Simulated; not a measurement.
All-electron atom: At41+ in [Kr] 4d8. Calculated with a radial shooting solver on a logarithmic mesh with Libxc functionals: scalar-relativistic Kohn-Sham, LDA (Slater exchange, VWN5 correlation), spin-polarised, spherical densities, finite nucleus; open shells are filled with parallel spins first (spin-orbit coupling, left out, can overturn this in heavy ions); Fermi nuclear charge, rms radius 5.5391 fm.

Unscreened Slater integrals over Kohn-Sham orbitals (eV). They are taken over the spin-up orbitals.

integral    value
F0(4d,4d)  68.904
F2(4d,4d)  35.098
F4(4d,4d)  23.903
F0(4d,4p)  68.809
F2(4d,4p)  35.232
G1(4d,4p)  43.817
G3(4d,4p)  28.070
F0(4d,4s)  70.266
G2(4d,4s)  35.045
F0(4p,4p)  68.908
F2(4p,4p)  35.867
F0(4p,4s)  70.329
G1(4p,4s)  47.341
F0(4s,4s)  71.906

Derived for the open shells (J is the average intra-shell exchange parameter used in DFT+U). 4d: Racah B = F2/49 - 5 F4/441 = 0.4453 eV, C = 35 F4/441 = 1.897 eV, C/B = 4.26, F4/F2 = 0.681, J = (F2 + F4)/14 = 4.214 eV.

Cost: the run behind this took 0.18 s of wall time on one thread (processor not recorded).
